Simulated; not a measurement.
Mulliken charges of CH5FSiZn (`FC[SiH2][ZnH]`) from r2SCAN/def2-TZVPP (PBE0-D4/def2-TZVP geometry).

| atom | x (Å) | y (Å) | z (Å) | charge (e) |
| --- | --- | --- | --- | --- |
| F1 | 0.106 | 1.734 | -0.966 | -0.253 |
| C2 | 1.005 | 0.796 | -0.454 | 0.016 |
| Si3 | 0.094 | -0.831 | -0.048 | 0.227 |
| Zn4 | -1.982 | -0.352 | 1.019 | 0.193 |
| H5 | 1.462 | 1.224 | 0.444 | 0.063 |
| H6 | 1.795 | 0.653 | -1.198 | 0.071 |
| H7 | 1.036 | -1.633 | 0.790 | -0.085 |
| H8 | -0.091 | -1.593 | -1.319 | -0.082 |
| H9 | -3.338 | -0.043 | 1.714 | -0.149 |

Problem. By hand: the dipole of these point charges (1 e Å = 4.8032 D).

Solution. Σ q r = (0.264, -0.283, 0.151) e Å, of length 0.415 e Å = 1.99 D.

Problem. How does the dipole of the full density compare? (An estimate is asked.)

Solution. Computed: (0.196, -0.167, 0.127) e Å, 1.38 D; the point charges give 1.44 times that, at 8° from its direction.

Point charges leave out the atoms' own dipoles, such as those of lone pairs, and Mulliken's split depends on the basis, so the two needn't agree.

Wall times of runs on this molecule (9 atoms): PBE0-D4/def2-TZVPP single point, 2.5 s; PBE0-D4/def2-TZVP relaxation, 22 s; PBE0-D4/def2-TZVP vibrational analysis, 88 s. They ran on 4 threads of Arm Neoverse V2. The hosts were shared with other jobs. The program was a development build.
